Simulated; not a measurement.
CH8Si3, SMILES `[SiH2]=C([SiH3])[SiH3]` (charge 0, multiplicity 1).

Z-matrix (Å, degrees):
```
C
Si 1 1.7021
H 2 1.4809 1 123.16
H 2 1.4809 3 113.68 1 179.79
Si 1 1.8440 2 119.58 3 -0.15
H 5 1.4892 1 111.02 2 -120.10
H 5 1.4893 6 107.35 1 121.58
H 5 1.4897 6 108.43 7 116.96
Si 1 1.8440 2 119.58 3 179.90
H 9 1.4893 1 111.05 2 -119.97
H 9 1.4893 10 107.35 1 121.56
H 9 1.4897 10 108.42 11 116.96
```
Charge 0, spin multiplicity 1.

Frozen-core energies in 6-31g from the program at a geometry from PBE0-D3(BJ)/def2-TZVP; the HF reference has <S^2> = 0.00 (restricted, and unstable towards unrestricted orbitals) and the T1 diagnostic is 0.014.

| level | energy (Ha) | difference from CCSDT(Q) (mHa) |
|---|---|---|
| HF | -909.05913 | 327.40 |
| MP2 | -909.32257 | 63.97 |
| CCSD | -909.37579 | 10.75 |
| CCSD(T) | -909.38487 | 1.66 |
| CCSDT | -909.38586 | 0.68 |
| CCSDT(Q) | -909.38654 | 0.00 |
